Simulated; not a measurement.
Problem. All-electron atom: Md I in [Rn] 5f13 7s2 (the NIST ground configuration). Method: scalar-relativistic Kohn-Sham, LDA (Slater exchange, Perdew-Wang correlation), spin-unpolarised, spherical densities, finite nucleus; Fermi nuclear charge, rms radius 5.89 fm (estimated from 0.836 A^(1/3) + 0.57 fm); hard spherical wall at 2.5 bohr; computed with a radial shooting solver on a logarithmic mesh with Libxc functionals. Some entries of the table are withheld. Estimate them.

orbital  occ.  eigenvalue (eV)  <r> (bohr)
1s          2        -146063.7     0.01181
2s          2        -28310.21     0.04953
2p          6        -22652.37     0.04752
3s          2              (1)      0.1282
3p          6        -5785.661      0.1347
3d         10        -4637.099      0.1231
4s          2        -1931.987      0.2750
4p          6        -1431.688      0.3006
4d         10              (2)      0.3105
4f         14        -554.6102      0.2998
5s          2        -416.8834      0.5565
5p          6        -255.8012      0.6338
5d         10        -106.1085      0.7361
6s          2         -31.8270       1.220
6p          6           6.1854       1.402
5f         13          27.6977       1.029
6d          0          47.2464       1.543
7s          2              (3)       1.571
6f          0         101.0317       1.506
7p          0              (4)       1.532

Solution. 
(1) 3s eigenvalue (eV): -7323.481
(2) 4d eigenvalue (eV): -994.4258
(3) 7s eigenvalue (eV): 77.3609
(4) 7p eigenvalue (eV): 116.1296

The run behind this took 0.21 s (wall time) on one thread (processor not recorded).
